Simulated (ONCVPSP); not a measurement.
## Pseudopotential generation for antimony: ONCV, LDA (Perdew-Wang 92), scalar-relativistic.

```json
{
  "Element": "Sb (Z = 51)",
  "Generator": "ONCVPSP 4.0.1",
  "Type": "optimised norm-conserving Vanderbilt (ONCV)",
  "Functional": "LDA (Perdew-Wang 92)",
  "Relativity": "scalar-relativistic",
  "Frozen core": "[Kr]",
  "Valence charge": "15",
  "Reference configuration": "4d10 5s2 5p3",
  "Partial waves": "5s: rc 1.70 bohr, ncon 5, nbas 9, qcut 3.5 1/bohr, 2 projectors, debl 0.9 Ha; 5p: rc 2.00 bohr, ncon 4, nbas 9, qcut 3.3 1/bohr, 2 projectors, debl 3 Ha; 4d: rc 0.40 bohr, ncon 5, nbas 10, qcut 26.9 1/bohr, 2 projectors, debl 1.7 Ha",
  "Local potential": "polynomial inside 0.30 bohr (lpopt 5, dvloc0 6 Ha)",
  "Core correction": "Teter function, fcfact 1.75, rcfact 1.6"
}
```

All-electron outer shells of the reference configuration (LDA (PZ), scalar-relativistic, ld1.x):

```tsv
shell	level (eV)	outermost node (bohr)	outermost maximum (bohr)
4s	-148.49	0.39	0.73
4p	-101.60	0.39	0.76
4d	-33.55	0.38	0.84
5s	-13.09	0.95	1.88
5p	-5.00	1.04	2.32
```

Task: Does the generator finish with these settings?

Result: No. ONCVPSP 4.0.1 stopped with "ERROR pspot: first pseudo wave function has node, program will stop": the optimised pseudo-wave of the first projector has a node, so the radial equation cannot be inverted for a potential. It happened in the d channel.

Timing: the ONCVPSP run behind this lasted 1.8 s of wall time on one thread (processor not recorded).
